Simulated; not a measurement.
Input:

```yaml
crystal:
  periodic: [false, false, false]
  atoms:
    - { symbol: W, position_ang: [0.0, 0.0, 0.0] }
    - { symbol: H, position_ang: [0.0, 0.0, 2.07] }
    - { symbol: F, position_ang: [1.85, 0.0, 0.0] }
    - { symbol: F, position_ang: [0.0, 1.85, 0.0] }
    - { symbol: F, position_ang: [-1.85, 0.0, 0.0] }
    - { symbol: F, position_ang: [0.0, -1.85, 0.0] }
    - { symbol: F, position_ang: [0.0, 0.0, -1.85] }
    - { symbol: P, position_ang: [1.8007, 1.8758, 0.864] }
    - { symbol: H, position_ang: [2.8278, 1.2389, 1.6094] }
    - { symbol: H, position_ang: [2.3703, 2.5373, -0.256] }
    - { symbol: H, position_ang: [0.7083, 0.7378, 2.0916] }
basis:
  gaussian: { orbitals: def2-SVP }
hamiltonian:
  xc: lda
relax:
  f_tol: 0.15
  max_steps: 25
  restrain:
    - { distance: [0, 7], at: 2.44, k: 30.0 }
    - { distance: [10, 1], at: 0.66, k: 30.0 }
    - { distance: [0, 1], at: 2.92, k: 30.0 }
    - { distance: [10, 7], at: 2.62, k: 30.0 }
output:
  orbitals: {}
```

Command:

```bash
$ dft run input.yaml --threads 4 --pin off --max-ram 5120MiB --backend cpu --events-out ev --progress --plain --runs-dir out
```

Hardware: 4 threads of Arm Neoverse V2, on a shared host.

Roughly how long does this run take, and how much memory?

34 s, with a peak of 0.22 GiB, for 25 ionic steps.
